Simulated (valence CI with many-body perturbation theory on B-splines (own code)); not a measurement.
# E1 line list for Ts103+

Level of theory: valence CI with perturbative core correlation (CI+MBPT): four valence electrons over a frozen Dirac-Fock core [Ne], a basis of 11 s, 11 p, 9 d, 7 f, 5 g, 2 h, 1 i functions for each j, with the one-electron correlation potential Σ1, the two-electron term Σ2, the three-electron term Σ3, Breit, model QED; selected CI, second order for the rest (own B-spline code, finite nucleus).

No measured spectrum was set against this ion. As an estimate, large intervals hold to a few tenths of a per cent, small ones and those within an open d or f shell to about a per cent. The start configuration was taken from a lighter ion of the sequence.

Lines 201 to 234 of 234 in falling wavelength, among levels below 9509.9 eV, chosen from the strongest by gf and those to the six lowest levels. Wavelengths and rates use the calculated energies. Electric multipoles are in the length gauge, E1 and E2 with the static RPA response of the core. Weak lines are less certain than strong ones. Lines between different terms over intervals too small for the method are left out, as are lines whose strength nearly cancels. The highest levels of a list are the least certain.

Levels are named by their leading jj configuration (3d3/2^4 stands for four electrons in 3d with j = 3/2), which in mixed levels can hold well under half, so a name can repeat and another be missing. Letters in brackets count levels of one name in rising energy.

```
λ vac (nm)                           Upper                   Lower   A (s⁻¹)  S (a.u.)
    0.2489  (3s 3p1/2 3p3/2 3d5/2) J=2 [b]  (3s 3p1/2^2 3p3/2) J=2  9.73e+11  3.70e-05
    0.2489       (3p1/2^2 3p3/2 3d3/2) J=1  (3s^2 3p1/2 3p3/2) J=2  2.27e+10  5.19e-07
    0.2488           (3p1/2^2 3d3/2^2) J=2  (3s^2 3p1/2 3d3/2) J=2  2.31e+11  8.78e-06
    0.2488       (3p1/2^2 3p3/2 3d3/2) J=0  (3s^2 3p1/2 3p3/2) J=1  1.75e+11  1.33e-06
    0.2488  (3s 3p1/2 3p3/2 3d5/2) J=1 [c]  (3s 3p1/2^2 3p3/2) J=1  8.49e+10  1.94e-06
    0.2487      (3s 3p1/2 3p3/2 3d5/2) J=0  (3s 3p1/2^2 3p3/2) J=1  4.33e+12  3.28e-05
    0.2483  (3s 3p1/2 3p3/2 3d5/2) J=3 [c]  (3s 3p1/2^2 3p3/2) J=2  1.73e+12  9.16e-05
    0.2483      (3s 3p1/2 3d3/2^2) J=2 [b]  (3s^2 3p1/2 3p3/2) J=1  5.84e+10  2.21e-06
    0.2482       (3p1/2^2 3p3/2 3d3/2) J=1  (3s^2 3p1/2 3p3/2) J=1  1.42e+11  3.22e-06
    0.2482          (3s^2 3p3/2 3d5/2) J=3  (3s^2 3p1/2 3p3/2) J=2  9.76e+09  5.15e-07
    0.2480  (3s 3p1/2 3p3/2 3d5/2) J=2 [d]  (3s 3p1/2^2 3p3/2) J=1  4.67e+11  1.76e-05
    0.2479  (3s 3p1/2 3p3/2 3d5/2) J=1 [b]  (3s 3p1/2^2 3p3/2) J=2  7.24e+11  1.63e-05
    0.2478           (3p1/2^2 3d3/2^2) J=2  (3s 3p1/2^2 3p3/2) J=1  2.89e+11  1.08e-05
    0.2475          (3s 3p1/2 3d3/2^2) J=3  (3s^2 3p1/2 3p3/2) J=2  3.03e+10  1.59e-06
    0.2471          (3s^2 3p3/2 3d5/2) J=1  (3s^2 3p1/2 3p3/2) J=2  6.06e+11  1.35e-05
    0.2468  (3s 3p1/2 3p3/2 3d5/2) J=2 [c]  (3s 3p1/2^2 3p3/2) J=2  1.26e+11  4.69e-06
    0.2467  (3s 3p1/2 3p3/2 3d5/2) J=1 [c]  (3s 3p1/2^2 3p3/2) J=2  3.96e+10  8.80e-07
    0.2465          (3s^2 3p3/2 3d5/2) J=1  (3s^2 3p1/2 3p3/2) J=1  4.08e+10  9.04e-07
    0.2461          (3s^2 3d3/2 3d5/2) J=3  (3s^2 3p1/2 3d3/2) J=2  3.50e+09  1.80e-07
    0.2459  (3s 3p1/2 3p3/2 3d5/2) J=2 [d]  (3s 3p1/2^2 3p3/2) J=2  5.66e+11  2.08e-05
    0.2457           (3p1/2^2 3d3/2^2) J=2  (3s 3p1/2^2 3p3/2) J=2  5.56e+10  2.04e-06
    0.2454           (3p1/2^2 3d3/2^2) J=0  (3s 3p1/2^2 3p3/2) J=1  8.44e+10  6.15e-07
    0.2453          (3s^2 3d3/2 3d5/2) J=2  (3s^2 3p1/2 3d3/2) J=2  8.79e+10  3.20e-06
    0.2448          (3s^2 3d3/2 3d5/2) J=1  (3s^2 3p1/2 3d3/2) J=2  1.02e+10  2.22e-07
    0.2443          (3s^2 3d3/2 3d5/2) J=2  (3s 3p1/2^2 3p3/2) J=1  4.02e+10  1.45e-06
    0.2440          (3s 3p1/2 3d3/2^2) J=0  (3s^2 3p1/2 3p3/2) J=1  1.06e+10  7.63e-08
    0.2438          (3s^2 3d3/2 3d5/2) J=1  (3s 3p1/2^2 3p3/2) J=1  7.46e+09  1.60e-07
    0.2434      (3s 3p1/2 3d3/2^2) J=2 [c]  (3s^2 3p1/2 3p3/2) J=2  5.51e+10  1.96e-06
    0.2432      (3s 3p1/2 3d3/2^2) J=1 [b]  (3s^2 3p1/2 3p3/2) J=1  6.40e+09  1.36e-07
    0.2431          (3s^2 3d3/2 3d5/2) J=3  (3s 3p1/2^2 3p3/2) J=2  1.76e+11  8.75e-06
    0.2429      (3s 3p1/2 3d3/2^2) J=2 [c]  (3s^2 3p1/2 3p3/2) J=1  1.50e+11  5.31e-06
    0.2418          (3s^2 3d3/2 3d5/2) J=1  (3s 3p1/2^2 3p3/2) J=2  1.75e+11  3.66e-06
    0.1522      (3s 3p1/2 3p3/2^2) J=1 [b]      (3s^2 3p1/2^2) J=0  8.37e+10  4.37e-07
    0.1394          (3s^2 3p3/2 3d5/2) J=1      (3s^2 3p1/2^2) J=0  1.39e+10  5.58e-08
```

Timing: the run behind this took 3.1 min of wall time on one thread of Arm Neoverse V2. The host was shared with other jobs, which can slow a run.
